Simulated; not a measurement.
Rb3+, configuration [Ar] 3d10 4s2 4p4. All-electron calculation, scalar-relativistic Kohn-Sham, MS2 meta-GGA, spin-polarised, spherical densities, finite nucleus; open shells are filled with parallel spins first (spin-orbit coupling, left out, can overturn this in heavy ions); meta-GGA in the generalised Kohn-Sham scheme; Fermi nuclear charge, rms radius 4.2036 fm. Program: a radial shooting solver on a logarithmic mesh with Libxc functionals.

Local quantities along the radius. ELF = 1/(1 + alpha^2) is the electron localisation function; alpha = (tau - tau_W)/tau_unif compares the Pauli kinetic energy density with that of the uniform gas (summed over spins). tau is taken from the large components.

| r (bohr) | ELF | alpha |
|---|---|---|
| 0.001547 | 1.000 | 0.01992 |
| 0.001773 | 1.000 | 0.01996 |
| 0.002015 | 1.000 | 0.02010 |
| 0.00229 | 1.000 | 0.02035 |
| 0.002624 | 1.000 | 0.02075 |
| 0.002982 | 1.000 | 0.02127 |
| 0.003389 | 1.000 | 0.02195 |
| 0.003883 | 0.999 | 0.02288 |
| 0.004413 | 0.999 | 0.02399 |
| 0.005016 | 0.999 | 0.02538 |
| 0.005747 | 0.999 | 0.02723 |
| 0.006531 | 0.999 | 0.02943 |
| 0.007483 | 0.999 | 0.03239 |
| 0.008505 | 0.999 | 0.03594 |
| 0.009666 | 0.998 | 0.04050 |
| 0.01107 | 0.998 | 0.04684 |
| 0.01259 | 0.997 | 0.05479 |
| 0.01431 | 0.996 | 0.06547 |
| 0.01639 | 0.993 | 0.08120 |
| 0.01863 | 0.990 | 0.1022 |
| 0.02117 | 0.983 | 0.1323 |
| 0.02426 | 0.969 | 0.1798 |
| 0.02757 | 0.942 | 0.2475 |
| 0.03133 | 0.891 | 0.3499 |
| 0.0359 | 0.790 | 0.5160 |
| 0.0408 | 0.643 | 0.7453 |
| 0.04637 | 0.480 | 1.042 |
| 0.05312 | 0.351 | 1.360 |
| 0.06038 | 0.300 | 1.529 |
| 0.06862 | 0.317 | 1.468 |
| 0.07862 | 0.407 | 1.206 |
| 0.08936 | 0.539 | 0.9247 |
| 0.1024 | 0.674 | 0.6959 |
| 0.1164 | 0.755 | 0.5699 |
| 0.1322 | 0.785 | 0.5227 |
| 0.1515 | 0.761 | 0.5606 |
| 0.1722 | 0.664 | 0.7108 |
| 0.1957 | 0.489 | 1.023 |
| 0.2242 | 0.313 | 1.482 |
| 0.2548 | 0.257 | 1.702 |
| 0.2896 | 0.322 | 1.451 |
| 0.3318 | 0.498 | 1.004 |
| 0.3771 | 0.663 | 0.7129 |
| 0.4286 | 0.754 | 0.5712 |
| 0.4911 | 0.781 | 0.5299 |
| 0.5582 | 0.752 | 0.5736 |
| 0.6344 | 0.657 | 0.7226 |
| 0.7268 | 0.463 | 1.077 |
| 0.826 | 0.275 | 1.623 |
| 0.9388 | 0.200 | 1.998 |
| 1.076 | 0.279 | 1.607 |
| 1.222 | 0.510 | 0.9798 |
| 1.401 | 0.748 | 0.5807 |
| 1.592 | 0.830 | 0.4528 |
| 1.809 | 0.829 | 0.4546 |
| 2.073 | 0.760 | 0.5624 |
| 2.356 | 0.610 | 0.8004 |
| 2.677 | 0.378 | 1.284 |
| 3.068 | 0.146 | 2.414 |
| 3.486 | 0.039 | 4.985 |
| 3.963 | 0.007 | 11.86 |
| 4.54 | 0.001 | 35.46 |
| 5.16 | 0.000 | 119.7 |

On this mesh the ELF has minima near r = 0.060, 0.25, 0.94 bohr, which separate the shells, and maxima near 0.13 (0.79), 0.49 (0.78), 1.6 (0.83).

Self-consistent cycle (total energy in hartree, residual of the potential): 1: -2970.538478, 9e+00; 2: -2976.277082, 5e+00; 3: -2978.565056, 6e-01; 4: -2978.592489, 3e-01; 5: -2978.605878, 6e-02; 6: -2978.606420, 2e-03; 7: -2978.606455, 9e-04; 8: -2978.606458, 9e-05; 9: -2978.606457, 2e-05; 10: -2978.606457, 4e-06; 11: -2978.606457, 5e-07.

The calculation behind this took 0.19 s of wall time on one thread (processor not recorded).
